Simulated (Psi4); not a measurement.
Input for Psi4:
```
memory 2 GB

molecule {
-1 1
  C     0.12758253    0.83909514   -0.40587053
  O     0.01305692   -0.00449006    0.83668314
  C     0.01266963   -0.63253186   -0.40519283
  H    -0.93552180    1.24899715   -0.58229583
  H    -0.91341079   -1.19766682   -0.63989719
  H     0.90296421   -1.25478943   -0.60489199
}

set basis 3-21g

energy('b3lyp')
print_variables()
```

### Question
What is the computed nuclear repulsion energy (Psi4 1.11 with B3LYP/3-21G)?

### Answer
67.5012 Eh

### Question
Estimate the number of basis functions that B3LYP/3-21G returns for this input.

### Answer
33

### Question
Predict the total energy from B3LYP/3-21G.

### Answer
-152.225318 Ha

A gas-phase anion may not be bound at this level; its values then depend on the basis.
